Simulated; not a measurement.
Program: an electronic-structure code.

input.yaml

```yaml
crystal:
  periodic: [false, false, false]
  atoms:
    - { symbol: Si, position_ang: [-0.050621, -0.090555, -0.09147] }
    - { symbol: O, position_ang: [-0.120205, -0.348826, 1.557892] }
    - { symbol: Si, position_ang: [-1.243666, -0.407195, 2.757365] }
    - { symbol: H, position_ang: [-2.414745, -1.24692, 2.364036] }
    - { symbol: H, position_ang: [-0.619478, -0.996671, 3.971167] }
    - { symbol: H, position_ang: [-1.748879, 0.956675, 3.090539] }
    - { symbol: C, position_ang: [1.761205, 0.045619, -0.539476] }
    - { symbol: H, position_ang: [2.30407, -0.86265, -0.25581] }
    - { symbol: H, position_ang: [1.892414, 0.192804, -1.617898] }
    - { symbol: H, position_ang: [2.231672, 0.890608, -0.025013] }
    - { symbol: C, position_ang: [-0.969408, 1.494333, -0.504583] }
    - { symbol: H, position_ang: [-2.030819, 1.42429, -0.238266] }
    - { symbol: H, position_ang: [-0.546975, 2.350541, 0.033166] }
    - { symbol: H, position_ang: [-0.913545, 1.713497, -1.577506] }
    - { symbol: C, position_ang: [-0.854194, -1.544208, -0.964811] }
    - { symbol: H, position_ang: [-1.907384, -1.647859, -0.678627] }
    - { symbol: H, position_ang: [-0.817145, -1.420469, -2.053809] }
    - { symbol: H, position_ang: [-0.347496, -2.483814, -0.717296] }
basis:
  gaussian: { orbitals: "6-31G*" }
hamiltonian:
  xc: pbe0
  dispersion: d4
md:
  timestep: 0.5
  n_steps: 25
  ensemble: nvt_nose_hoover
  temperature: 200.0
  initial_velocities: maxwell_boltzmann
  seed: 118142
  nose_hoover: { tau: 20.0, chain_length: 3 }
  dt: 0.5
```

Command:

```bash
$ dft run input.yaml --threads 2 --pin off --max-ram 3072MiB --backend cpu --events-out ev --progress --plain --runs-dir out
```

**Question.** Does this input run?

**Answer.** The program refused the input.

```
Error: YAML parse error: error: line 35 column 3: unknown field `dt`, expected one of timestep, n_steps, ensemble, temperature, temperature_schedule, friction, pressure, stress_2d, fix_cell, beads, quantum_up_to, nose_hoover, initial_velocities, initial_site_velocities, seed, constraints, density_extrapolation, masses
  --> <input>:35:3
   |
33 |   seed: 118142
34 |   nose_hoover: { tau: 20.0, chain_length: 3 }
35 |   dt: 0.5
   |   ^ unknown field `dt`, expected one of timestep, n_steps, ensemble, temperature, temperature_schedule, friction, pressure, stress_2d, fix_cell, beads, quantum_up_to, nose_hoover, initial_velocities, initial_site_velocities, seed, constraints, density_extrapolation, masses
```

The PBE0-D4/6-31G* dynamics run behind this (18 atoms in its input) lasted 0.06 s of wall time on 2 threads of AMD EPYC (Zen 3). The host was shared with other jobs. The program was a development build.
